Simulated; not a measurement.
Reactions of C2H4BN (`BC#CN`).

Isolated molecules relaxed with PBE0-D4/def2-TZVP; ΔE leaves out vibrations. CCSD(T)/CBS is the MP2 limit (def2-TZVPP, def2-QZVPP) plus CCSD(T) − MP2 in def2-TZVPP, frozen cores. This one scheme is used for every species. def2 core potentials past Kr. For As, Ga, Ge, Te outer-core shells are correlated without core-valence functions, which leaves a few kJ/mol of doubt a bond. Scalar relativity is left out up to krypton. One conformer a species, not always the lowest.

(1) Order these by ΔE at CCSD(T)/CBS, lowest first. (An estimate is asked.)
A. `BC#CN` + `N[SiH2][TeH]` → `B[Te][SiH2]N` + `C#CN`
B. `BC#CN` + `OC[AsH2]` → `B[AsH]CO` + `C#CN`
C. `BC#CN` + `[OH][AlH2]` → `BC#C[O][AlH2]` + NH₃
D. `BC#CN` + `N=C(N)F` → `BNC(=N)F` + `C#CN`
E. `BC#CN` + `N=C=N` → `BN=C=N` + `C#CN`
F. `BC#CN` + `[CH3][GaH2]` → `[BH2][GaH][CH3]` + `C#CN`
G. `BC#CN` + `CN[SiH2]N` → `BN(C)[SiH2]N` + `C#CN`
H. `BC#CN` + `[OH][GeH3]` → `NC#C[O][GeH3]` + BH₃

Largest T1 diagnostic: 0.017, for `N=C=N`.

Results:

(1) G (-60.0 kJ/mol), D (-41.5 kJ/mol), E (-31.0 kJ/mol), A (+8.3 kJ/mol), C (+37.4 kJ/mol), B (+55.5 kJ/mol), F (+95.2 kJ/mol), H (+190.7 kJ/mol).

Wall times of runs on species here (4 to 14 atoms): PBE0-D4/def2-TZVPP single point (20 runs), 0.4 to 3.6 s each; PBE0-D4/def2-TZVP vibrational analysis (18 runs), 3.5 s to 2.7 min each. They ran on 2 to 4 threads of various AMD EPYC, Arm Neoverse and Intel Xeon processors (where recorded). Some hosts were shared, so the times are rough. The program was a development build.
